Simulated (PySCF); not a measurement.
Isomers of [C8H6F3]+ (charge +1), one GFN2-xTB conformer each. Single-point energies are computed at PBE0/pcSseg-1 (PySCF, gas phase, no added dispersion term), electronic only.

| SMILES | GFN2-xTB relative energy (kJ/mol) |
| --- | --- |
| FC(F)(F)c1ccccc[cH+]1 | 0.0 |
| [CH2+]c1cccc(C(F)(F)F)c1 | 32.7 |

What does PBE0/pcSseg-1 give for the same structures?

```csv
SMILES,PBE0/pcSseg-1 E (Eh),PBE0/pcSseg-1 (kJ/mol),GFN2-xTB (kJ/mol),point group
FC(F)(F)c1ccccc[cH+]1,-606.98902,0.0,0.0,near Cs
[CH2+]c1cccc(C(F)(F)F)c1,-606.97625,33.5,32.7,C1
```

Both levels put the same isomer lowest. 

Which frontier levels and rotational constants go with these structures?

```csv
SMILES,"HOMO (eV, PBE0/pcSseg-1)",LUMO (eV),"A, B, C (MHz)"
FC(F)(F)c1ccccc[cH+]1,-14.18,-8.24,"2278, 757.5, 631.1"
[CH2+]c1cccc(C(F)(F)F)c1,-13.36,-9.34,"2159, 759.0, 622.5"
```

As an exercise, what shares would exp(−E/RT) give at 1000 K from these electronic energies alone (no entropy, no degeneracies)?

RT = 8.314 kJ/mol: FC(F)(F)c1ccccc[cH+]1 98.3 %, [CH2+]c1cccc(C(F)(F)F)c1 1.7 %.

Run times: of two timed runs behind this (PBE0/pcSseg-1 NMR shielding; inputs of 17 atoms), the shorter took 42 s of wall time and the longer 57 s, on one thread of Arm Neoverse V1 (where recorded). Some hosts were shared, so the times are rough.
